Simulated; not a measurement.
Reaction (cleavage of the B–Al bond): `[CH3][AlH][BH]S` + HCl → `SBCl` + `[CH3][AlH2]`

Computed with an electronic-structure code on PBE0-D4/def2-TZVP structures; ΔE is electronic, products minus reactants. CCSD(T)/CBS is the MP2 limit (def2-TZVPP, def2-QZVPP) plus CCSD(T) − MP2 in def2-TZVPP, frozen cores. This one scheme is used for every species. One conformer a species, not always the lowest.

`[CH3][AlH][BH]S`:

Cartesian coordinates in Å:
```
C 0.191 0.375 -1.808
Al 0.783 -0.273 -0.058
B -0.130 0.344 1.749
S -1.509 -0.421 2.552
H -0.224 -0.455 -2.394
H 1.037 0.761 -2.386
H -0.570 1.156 -1.754
H 1.979 -1.330 -0.019
H 0.224 1.297 2.386
H -1.781 -1.454 1.731
```

HCl:

Z-matrix (Å, degrees):
```
Cl
H 1 1.279
```

`SBCl`:

```xyz
5

S     0.547    1.225   -0.041
B    -0.107   -0.409    0.216
Cl    0.122   -1.166    1.772
H     0.130    1.346   -1.312
H    -0.692   -0.996   -0.636
```

`[CH3][AlH2]`:

Z-matrix (Å, degrees):
```
C
Al 1 1.950
H 1 1.093 2 112.5
H 1 1.093 2 112.6 3 123.1
H 1 1.097 2 109.5 3 -118.4
H 2 1.590 1 120.6 3 29.8
H 2 1.590 1 120.6 3 -151.5
```

| species | MP2/def2-SVP energy (Eh) |
| --- | --- |
| `[CH3][AlH][BH]S` | -705.67251 |
| HCl | -460.08324 |
| `SBCl` | -883.00851 |
| `[CH3][AlH2]` | -282.79454 |

(1) Work out ΔE.

Largest T1 diagnostic among the species: 0.014.

## Answers

(1) ΔE = (-883.00851) + (-282.79454) − (-705.67251) − (-460.08324) = -0.04730 Eh = -29.7 kcal/mol. CCSD(T)/CBS gives -24.2 kcal/mol.

At CCSD(T), def2-SVP lies −3.2 kcal/mol from the extrapolated value and def2-TZVPP −0.0 kcal/mol. Leaving LDA and LC-ωPBE aside and taking each functional with its dispersion term where it has one, the values, not all of them listed here, spread over 5.0 kcal/mol, from B97M-V to PBE-D4. From BLYP to BHLYP (50 % exact exchange), in def2-TZVPP and without D4, ΔE moves by −1.4 kcal/mol.

Wall-clock times of runs on species here (2 to 10 atoms): CCSD(T)/def2-SVP single point (4 runs), 0.1 to 2.6 s each; PBE0-D4/def2-TZVPP single point (4 runs), 0.2 to 2.7 s each; B97M-V/def2-TZVPP single point (4 runs), 0.7 to 7.5 s each; PBE0-D4/def2-TZVP relaxation (4 runs), 0.65 s to 1.8 min each; MP2/def2-QZVPP single point, 18 s; CCSD(T)/def2-QZVPP single point (3 runs), 0.95 s to 6.2 min each. They ran on 2 threads of AMD EPYC 9R14 (where recorded). Some hosts were shared, so the times are rough. The program was a development build.
